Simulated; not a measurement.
**A basis-limit estimate, worked out**

An elementary step of CH$_{5}$BF$_{2}$, singlet (BHF₂ ([F][BH][F]) + CH₄ → CH₃BF₂ ([CH3][B]([F])[F]) + H₂; B–H, H–C broken or loosened, B–C, H–H formed or tightened). “Start” and “end” are the PBE0-D4/def2-TZVP structures reached by relaxing down either side of its saddle point, with the molecules still in contact.

Program: an electronic-structure code. Basis: def2-TZVPP and def2-QZVPP. Cores are frozen in the correlated methods.

Energies in eV:

| quantity | end | start |
| --- | --- | --- |
| Hartree–Fock, triple zeta (X = 3) | -7199.27655 | -7199.58923 |
| Hartree–Fock, quadruple zeta (X = 4) | -7199.61831 | -7199.93143 |
| MP2 correlation, X = 3 | -21.78810 | -21.64007 |
| MP2 correlation, X = 4 | -23.62892 | -23.47011 |
| CCSD(T) correlation, X = 3 | -23.17118 | -23.04088 |

Q: Work out the step energy at the basis limit: extrapolate Hartree–Fock as E(X) = E∞ + A exp(−7.88 √X) and the MP2 correlation as E(X) = E∞ + B X^−2.97 (the exponents that Neese and Valeev fitted for def2-TZVPP and QZVPP), then add CCSD(T) − MP2 in triple zeta.

A: Each step is linear, so take the differences first (end − start): Hartree–Fock 0.31268 (X = 3) and 0.31312 (X = 4); MP2 correlation -0.14803 and -0.15881; CCSD(T) correlation -0.13030.
Two points give E∞ = E(4) + w [E(4) − E(3)], with w = 1/(exp(7.88 (2 − √3)) − 1) = 0.1377 for Hartree–Fock and w = 1/((4/3)^2.97 − 1) = 0.7407 for the correlation.
Hartree–Fock: 0.31312 + 0.1377 × 0.00044 = 0.3132 eV.
MP2 correlation: -0.15881 + 0.7407 × (-0.01078) = -0.1668 eV.
CCSD(T) − MP2: -0.13030 − (-0.14803) = 0.0177 eV.
Sum: 0.3132 + (-0.1668) + 0.0177 = 0.1641 eV, or 3.78 kcal/mol. Plain CCSD(T) in triple zeta gives 0.1824 eV, so the larger basis shifts the result by -0.0183 eV.

No T1 diagnostic of these runs exceeds 0.013.

Labels in which every atom is bracketed show which atoms are joined, not bond orders.

For scale, one of the runs: CCSD(T)/def2-TZVPP, 194 basis functions, launched by `dft run in.yaml --threads 4 --pin off --events-out ev --progress --plain --max-ram 9574MiB`. The run took 66 s on 4 CPU threads of an Arm Neoverse N1 (shared host), with 2.4 GiB of host memory at its peak.
